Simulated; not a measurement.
Reaction (formal exchange of groups at the Si–C bond): `C=C[Si](C)(N)O` + `CSC(C)F` → `C=C[Si](N)(O)F` + `CSC(C)C`

Isolated molecules relaxed with PBE0-D4/def2-TZVP; ΔE leaves out vibrations. CBS: MP2 limit from def2 TZ/QZ plus the TZ coupled-cluster correction, frozen cores. DFT in def2-TZVPP. B3LYP here is the variant with VWN-RPA as its local correlation; programs differ in this. Each species was taken in one conformer, which may not be the lowest.

| level | ΔE (eV) | difference from CCSD(T)/CBS |
| --- | --- | --- |
| PBE-D4 | -1.77 | 0.24 |
| PBE0-D4 | -1.87 | 0.14 |
| B3LYP-D4 | -1.89 | 0.12 |
| ωB97M-V | -1.90 | 0.11 |
| B2PLYP | -1.95 | 0.06 |
| HF/def2-TZVPP | -2.04 | -0.03 |
| MP2/def2-TZVPP | -2.08 | -0.07 |
| MP2/def2-QZVPP | -2.10 | -0.09 |
| SCS-MP2/def2-QZVPP | -2.07 | -0.06 |
| CCSD/CBS(def2) | -2.03 | -0.02 |
| CCSD(T)/CBS | -2.01 | 0 |

Largest T1 diagnostic among the species: 0.011.

From PBE to PBE0 (25 % exact exchange), in def2-TZVPP and without D4, ΔE moves by −0.10 eV.

CCSD(T)/CBS has its own doubt, a few kJ/mol and more with outer-core shells, so smaller differences from it don't rank the levels.

Wall times of runs on species here: CCSD(T)/def2-TZVPP single point (4 runs), 20 s to 17 min each. They ran on 2 to 4 threads of various AMD EPYC and Arm Neoverse processors (where recorded), plus one NVIDIA H100 GPU for one of the runs. Some shared hosts and GPUs; development build.
